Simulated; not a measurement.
All-electron atom: the californium ion Cf+ in [Rn] 5f10 7p1 (not the ground configuration). All-electron calculation, Dirac Kohn-Sham, PBEsol, spin-unpolarised, spherical densities, point nucleus; open shells fill j = l - 1/2 first. Program: a radial shooting solver on a logarithmic mesh with Libxc functionals.

Unscreened Slater integrals over Kohn-Sham orbitals (hartree). Large and small components are both included. Empty in this configuration: 7p3/2.

integral             value
F0(7p1/2,7p1/2)    0.20380
F0(7p1/2,5f7/2)    0.26084
G4(7p1/2,5f7/2)   0.010715
F0(7p1/2,5f5/2)    0.26146
G2(7p1/2,5f5/2)   0.011341
F0(7p1/2,6p3/2)    0.25427
G2(7p1/2,6p3/2)   0.015949
F0(7p1/2,7p3/2)    0.18845
G2(7p1/2,7p3/2)   0.097506
F0(5f7/2,5f7/2)    0.75485
F2(5f7/2,5f7/2)    0.36612
F4(5f7/2,5f7/2)    0.23655
F6(5f7/2,5f7/2)    0.17284
F0(5f7/2,5f5/2)    0.76856
F2(5f7/2,5f5/2)    0.37358
F4(5f7/2,5f5/2)    0.24166
G2(5f7/2,5f5/2)    0.37300
G4(5f7/2,5f5/2)    0.24136
G6(5f7/2,5f5/2)    0.17648
F0(5f7/2,6p3/2)    0.58974
F2(5f7/2,6p3/2)    0.25341
G2(5f7/2,6p3/2)    0.16675
G4(5f7/2,6p3/2)    0.12178
F0(5f7/2,7p3/2)    0.22813
F2(5f7/2,7p3/2)   0.033773
G2(5f7/2,7p3/2)  0.0090364
G4(5f7/2,7p3/2)  0.0079364
F0(5f5/2,5f5/2)    0.78291
F2(5f5/2,5f5/2)    0.38177
F4(5f5/2,5f5/2)    0.24734
F0(5f5/2,6p3/2)    0.59587
F2(5f5/2,6p3/2)    0.25141
G2(5f5/2,6p3/2)    0.15940
G4(5f5/2,6p3/2)    0.11736
F0(5f5/2,7p3/2)    0.22860
F2(5f5/2,7p3/2)   0.032366
G2(5f5/2,7p3/2)  0.0085008
G4(5f5/2,7p3/2)  0.0074812
F0(6p3/2,6p3/2)    0.52060
F2(6p3/2,6p3/2)    0.28342
F0(6p3/2,7p3/2)    0.22298
F2(6p3/2,7p3/2)   0.048588
G0(6p3/2,7p3/2)  0.0085936
G2(6p3/2,7p3/2)   0.011689
F0(7p3/2,7p3/2)    0.17711
F2(7p3/2,7p3/2)   0.098044

Cost: the calculation behind this took 0.23 s on one thread (processor not recorded).
